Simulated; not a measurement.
Species: Ge. Configuration: [Ar] 3d10 4s2 5p2 (not the ground configuration). All-electron calculation, Dirac Kohn-Sham, PBE, spin-unpolarised, spherical densities, finite nucleus; open shells fill j = l - 1/2 first; Fermi nuclear charge, rms radius 4.0742 fm. Program: a radial shooting solver on a logarithmic mesh with Libxc functionals.

Spin-orbit splittings of the eigenvalues, e(l+1/2) - e(l-1/2), with zeta = 2 splitting/(2l+1) and mean radii in bohr:

2p: occ. 6; splitting (eV) 31.88; zeta (eV) 21.25; <r> j=l-1/2 0.1812; <r> j=l+1/2 0.1848
3p: occ. 6; splitting (eV) 4.276; zeta (eV) 2.851; <r> j=l-1/2 0.6397; <r> j=l+1/2 0.6504
3d: occ. 10; splitting (eV) 0.5870; zeta (eV) 0.2348; <r> j=l-1/2 0.7295; <r> j=l+1/2 0.7346
4p: occ. 0; splitting (eV) 0.2897; zeta (eV) 0.1931; <r> j=l-1/2 2.379; <r> j=l+1/2 2.415
4d: occ. 0; splitting (eV) 0.009115; zeta (eV) 0.003646; <r> j=l-1/2 5.308; <r> j=l+1/2 5.327
5p: occ. 2; splitting (eV) 0.03569; zeta (eV) 0.02379; <r> j=l-1/2 6.947; <r> j=l+1/2 7.006

Cost: the calculation behind this took 0.14 s of wall time on one thread (processor not recorded).
